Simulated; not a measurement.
Which isomer of C2H4ClSi− gives these data?

These gas-phase data were calculated for one isomer of C2H4ClSi− at PBE0-D3(BJ)/def2-SVPD (harmonic, unscaled wavenumbers; equilibrium rotational constants with average atomic masses):

```
rotational constants            : 15.57, 1.906, 1.716 GHz
all wavenumbers above 1500 cm⁻¹ : 3110, 3050, 2986, 2950
```

Candidates:

(1) `C=C[SiH-]Cl`, a singlet
(2) `Cl[Si-]1CC1`, a singlet
(3) `C/C=[Si-]/Cl`, a singlet

Task: Assign the data to one candidate and say why. Where the bands don't settle it, estimate the moments of inertia from typical bond lengths.

Result: Candidate (3). 4 modes lie between 2750 and 3290 cm⁻¹, one for each C–H bond, while (1) has 3. The rotational constants decide the rest: (2) would give 9.129, 2.798, 2.582 GHz.

The same quantities for all candidates:

|  | rotational constants (GHz) | wavenumbers above 1500 cm⁻¹ | E above the lowest, PBE0-D3(BJ)/def2-SVPD (kcal/mol) |
| --- | --- | --- | --- |
| (1) | 6.677, 2.974, 2.104 | 3188, 3096, 3046, 1946, 1631 | 7.0 |
| (2) | 9.129, 2.798, 2.582 | 3184, 3166, 3087, 3076 | 0.0 |
| (3) | 15.57, 1.906, 1.716 | 3110, 3050, 2986, 2950 | 5.2 |

Each candidate is one conformer. Programs: an electronic-structure code.

Run times: 6 timed runs behind this (inputs of 8 atoms) took 16 to 96 s of wall time each (median 59 s), on 2 threads of Arm Neoverse V2. Launch command: `dft run input.yaml --threads 2 --pin off --max-ram 4350MiB --events-out events.jsonl --progress --plain --runs-dir runs`. The hosts were shared with other jobs. The program was a development build.
